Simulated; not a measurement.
**Molecular dynamics of FH4OPSi**

Input:

```yaml
crystal:
  periodic: [false, false, false]
  atoms:
    - { symbol: F, position_ang: [-2.032061, 1.453893, -0.088514] }
    - { symbol: Si, position_ang: [-0.379595, 1.545197, 0.104854] }
    - { symbol: O, position_ang: [0.083481, -0.079108, -0.819071] }
    - { symbol: P, position_ang: [1.028707, -1.233875, 0.171325] }
    - { symbol: H, position_ang: [0.732293, 1.155204, -0.963194] }
    - { symbol: H, position_ang: [-0.188706, 1.141879, 1.52836] }
    - { symbol: H, position_ang: [-0.123995, -1.774254, 0.831797] }
    - { symbol: H, position_ang: [0.972077, -2.266138, -0.821357] }
magnetization:
  spin_polarized: true
basis:
  gaussian: { orbitals: STO-3G }
hamiltonian:
  xc: pbe
  dispersion: d4
md:
  timestep: 0.5
  n_steps: 200
  ensemble: nve
  temperature: 100.0
  initial_velocities: maxwell_boltzmann
  seed: 6460
```

Command:

```bash
$ dft run input.yaml --threads 1 --pin off --max-ram 2048MiB --backend cpu --events-out ev --progress --plain --runs-dir out
```

It starts at the highest image of a converged band. Of that band: The profile has 2 maxima (images 2, 4) with wells between them (image 3): this band takes more than one step, which may be the mechanism or a detour left from its start path. Neighbouring images differ by up to 2.4 eV, so the band resolves the path poorly. A vibrational analysis at the climbing image gives one clearly imaginary mode, 1076i cm⁻¹: a first-order saddle point.

Output, in part (step lines, the closing report, with atoms numbered from 0):

```
md step     0: t =     0.00 fs  T =   100.0 K  F+E_penalty+E_count = -21714.81906298 eV  E_kin = 0.077556 eV  conserved = -21714.74150698 eV  (26 SCF iters)
md step     1: t =     0.50 fs  T =    98.6 K  F+E_penalty+E_count = -21714.81799094 eV  E_kin = 0.076496 eV  conserved = -21714.74149515 eV  (24 SCF iters)
md step     2: t =     1.00 fs  T =    94.7 K  F+E_penalty+E_count = -21714.81493643 eV  E_kin = 0.073470 eV  conserved = -21714.74146655 eV  (24 SCF iters)
md step     3: t =     1.50 fs  T =    88.9 K  F+E_penalty+E_count = -21714.81033811 eV  E_kin = 0.068911 eV  conserved = -21714.74142700 eV  (26 SCF iters)
md step     4: t =     2.00 fs  T =    81.8 K  F+E_penalty+E_count = -21714.80481670 eV  E_kin = 0.063435 eV  conserved = -21714.74138212 eV  (26 SCF iters)
md step     5: t =     2.50 fs  T =    74.5 K  F+E_penalty+E_count = -21714.79908062 eV  E_kin = 0.057743 eV  conserved = -21714.74133808 eV  (25 SCF iters)
md step     6: t =     3.00 fs  T =    67.7 K  F+E_penalty+E_count = -21714.79382746 eV  E_kin = 0.052527 eV  conserved = -21714.74130026 eV  (26 SCF iters)
md step     7: t =     3.50 fs  T =    62.4 K  F+E_penalty+E_count = -21714.78965792 eV  E_kin = 0.048385 eV  conserved = -21714.74127250 eV  (26 SCF iters)
[... lines left out ...]
Total energy: -21716.10629996 eV, -798.0521868181 hartree
Atom 0 at    -1.984877     1.713216    -0.346047 Å, force     2.576265    -0.241852     1.117038 eV/Å
Atom 1 at    -0.341540     1.327198     0.144291 Å, force     0.307923     1.690098     2.315110 eV/Å
Atom 2 at    -0.374362    -0.316244    -0.475146 Å, force     1.211664     0.189829     0.572217 eV/Å
Atom 3 at     1.154461    -1.123154     0.101142 Å, force    -0.619805     0.332818    -0.533946 eV/Å
Atom 4 at     0.662774     2.446384    -0.232331 Å, force    -1.185543    -1.161107    -0.995218 eV/Å
Atom 5 at     0.346445     1.453947     1.751461 Å, force    -2.229589    -0.823033    -2.553001 eV/Å
Atom 6 at     0.507345    -2.276231     0.648102 Å, force    -0.160336     0.001819     0.064511 eV/Å
Atom 7 at     1.328228    -1.819527    -1.138756 Å, force     0.099421     0.011428     0.013288 eV/Å
Dipole moment:     0.138603    -0.137578    -0.012280 e Å
```

The steps, from the saved trajectory:

| time (fs) | T (K) | potential energy less start (eV) | conserved less start (meV/atom) |
| --- | --- | --- | --- |
| 0.0 | 100 | 0.000 | 0.00 |
| 3.0 | 68 | 0.025 | 0.03 |
| 6.0 | 67 | 0.025 | 0.03 |
| 9.0 | 113 | -0.010 | 0.02 |
| 12.0 | 225 | -0.096 | 0.07 |
| 15.0 | 634 | -0.413 | 0.10 |
| 18.0 | 1559 | -1.131 | 0.02 |
| 21.0 | 2684 | -2.006 | -0.31 |
| 24.0 | 2881 | -2.159 | -0.30 |
| 27.0 | 2186 | -1.619 | -0.16 |
| 30.0 | 1369 | -0.984 | -0.02 |
| 33.0 | 1035 | -0.726 | -0.07 |
| 36.0 | 1067 | -0.750 | -0.03 |
| 39.0 | 1436 | -1.037 | -0.16 |
| 42.0 | 1635 | -1.192 | -0.14 |
| 45.0 | 1800 | -1.319 | -0.06 |
| 48.0 | 2331 | -1.732 | -0.17 |
| 51.0 | 2516 | -1.876 | -0.27 |
| 54.0 | 1887 | -1.386 | -0.01 |
| 57.0 | 1505 | -1.090 | -0.04 |
| 60.0 | 1381 | -0.994 | -0.07 |
| 63.0 | 1265 | -0.904 | -0.05 |
| 66.0 | 1108 | -0.782 | -0.05 |
| 69.0 | 920 | -0.636 | 0.01 |
| 72.0 | 1131 | -0.798 | 0.12 |
| 75.0 | 2156 | -1.596 | -0.14 |
| 78.0 | 2822 | -2.113 | -0.31 |
| 81.0 | 2477 | -1.845 | -0.19 |
| 84.0 | 1794 | -1.315 | -0.09 |
| 87.0 | 1254 | -0.895 | -0.09 |
| 90.0 | 920 | -0.636 | 0.02 |
| 93.0 | 1543 | -1.120 | -0.08 |
| 96.0 | 2331 | -1.734 | -0.42 |
| 99.0 | 1864 | -1.368 | -0.02 |

The run went to its last step. The conserved energy stayed within 0.5 meV per atom of its start (net change 0.024 meV per atom), so the integration is sound. The system heated up, since it started high on the potential surface and ran downhill. A run of 0.1 ps of so small a system gives no equilibrium averages. The orbitals stay closed-shell, which can raise the energy where a bond breaks towards radicals; this wasn't checked here. Limits of this set-up: minimal basis.

The step under study would form O3–H5 and break Si2–H5. These pairs go: O3–H5 1.40 → 2.96 Å, Si2–H5 1.59 → 1.55 Å. In the last frame they stand as before the step (other bonds may differ from the relaxed reactants and products). It ends as one piece, FH4OPSi. Pairs count as bonded within 1.25 times the sum of covalent radii (0.12 Å more for H–H).

Last frame:

```xyz
8
Properties=species:S:1:pos:R:3
F -1.985 1.713 -0.346
Si -0.342 1.327 0.144
O -0.374 -0.316 -0.475
P 1.155 -1.123 0.101
H 0.663 2.446 -0.232
H 0.346 1.454 1.752
H 0.507 -2.276 0.648
H 1.328 -1.819 -1.139
```

The run took 7.1 min on 1 thread of Intel(R) Xeon(R) Processor @ 2.70GHz (shared host), peak memory 0.12 GiB.
